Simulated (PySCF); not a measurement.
The aim was a calculation of CdS, singlet, at a GFN2-xTB geometry (such geometries of metal compounds can be far from the true shape) (core potentials on Cd) with B3LYP/def2-SVP, TDA in PySCF.

Here is a job for PySCF.
```python
from pyscf import gto, scf, dft, tdscf

mol = gto.M(
    atom='''
Cd   -0.00000000   -0.00000000   -0.55920003
S     0.00000000    0.00000000    1.67760008
''',
    basis='def2-svp',
    ecp={'Cd': 'def2-svp'},
    verbose=4,
)

mf = dft.RKS(mol)
mf.xc = 'b3lyp'
mf.kernel()
td = mf.TDDFT_TDA()
td.nstates = 5
td.kernel()
td.analyze(verbose=3)
```

It wrote (shortened):

```
grids dens level: 3
symmetrized grids: False
atomic radii adjust function: <function treutler_atomic_radii_adjust>
small_rho_cutoff = 0
Set gradient conv threshold to 3.16228e-05
Initial guess from minao.
tot grids = 41272
init E= -551.870906642632

WARN: HOMO -0.650197311641196 == LUMO -0.65019731164118

cycle= 1 E= -564.443115651049  delta_E= -12.6  |g|= 2.01  |ddm|= 4.65
  HOMO = 0.153672319133212  LUMO = 0.164289412236911  gap/eV = 0.28891
cycle= 2 E= -543.788756603493  delta_E= 20.7  |g|= 7.15  |ddm|= 9.92
  HOMO = -0.36127952152732  LUMO = -0.20093705642892  gap/eV = 4.36314
cycle= 3 E= -565.508698579966  delta_E= -21.7  |g|= 0.838  |ddm|= 8.22
  HOMO = -0.102219943124345  LUMO = -0.101039820789332  gap/eV = 0.03211
cycle= 4 E= -564.256812459406  delta_E= 1.25  |g|= 1.92  |ddm|= 3.32
  HOMO = -0.208365713477234  LUMO = -0.154225870881205  gap/eV = 1.47322
cycle= 5 E= -565.824050264545  delta_E= -1.57  |g|= 0.113  |ddm|= 2.32
  HOMO = -0.216773046603174  LUMO = -0.158494475855242  gap/eV = 1.58584
cycle= 6 E= -565.827405362224  delta_E= -0.00336  |g|= 0.0405  |ddm|= 0.202
  HOMO = -0.2181405478256  LUMO = -0.156569077084384  gap/eV = 1.67545
cycle= 7 E= -565.827728013553  delta_E= -0.000323  |g|= 0.0144  |ddm|= 0.0665
  HOMO = -0.220304359449473  LUMO = -0.156696681094509  gap/eV = 1.73085
cycle= 8 E= -565.827792430707  delta_E= -6.44e-05  |g|= 0.00277  |ddm|= 0.0221
  HOMO = -0.22022052992966  LUMO = -0.156720768167887  gap/eV = 1.72792
cycle= 9 E= -565.827796429229  delta_E= -4e-06  |g|= 0.000597  |ddm|= 0.0067
  HOMO = -0.220113490661443  LUMO = -0.156642525265177  gap/eV = 1.72713
cycle= 10 E= -565.827796480893  delta_E= -5.17e-08  |g|= 0.000376  |ddm|= 0.000782
  HOMO = -0.220121521967804  LUMO = -0.156628708120856  gap/eV = 1.72773
cycle= 11 E= -565.827796509808  delta_E= -2.89e-08  |g|= 0.000214  |ddm|= 0.000302
  HOMO = -0.220143762710015  LUMO = -0.156629748205553  gap/eV = 1.72830
cycle= 12 E= -565.827796528466  delta_E= -1.87e-08  |g|= 5.29e-06  |ddm|= 0.000309
  HOMO = -0.220142369556182  LUMO = -0.156628481995597  gap/eV = 1.72830
cycle= 13 E= -565.827796528476  delta_E= -1.05e-11  |g|= 8.88e-07  |ddm|= 1.24e-05
  HOMO = -0.220142090703326  LUMO = -0.156628434154896  gap/eV = 1.72829
Extra cycle  E= -565.827796528476  delta_E= 5.68e-13  |g|= 2.04e-06  |ddm|= 3.69e-06
converged SCF energy = -565.827796528476
Traceback (most recent call last):
  File "input.py", line 16, in <module>
  File "site-packages/pyscf/scf/hf.py", line 1813, in __getattr__
AttributeError: 'RKS' object has no attribute 'TDDFT_TDA'
```

Q: What went wrong, and how is it mended?

A: The class name is misspelt. The run stops with an error: `AttributeError: 'RKS' object has no attribute 'TDDFT_TDA'`. Mend: TDA.
```diff
 mf.kernel()
-td = mf.TDDFT_TDA()
+td = mf.TDA()
 td.nstates = 5
```
The mended run converges to -565.82780 Eh.
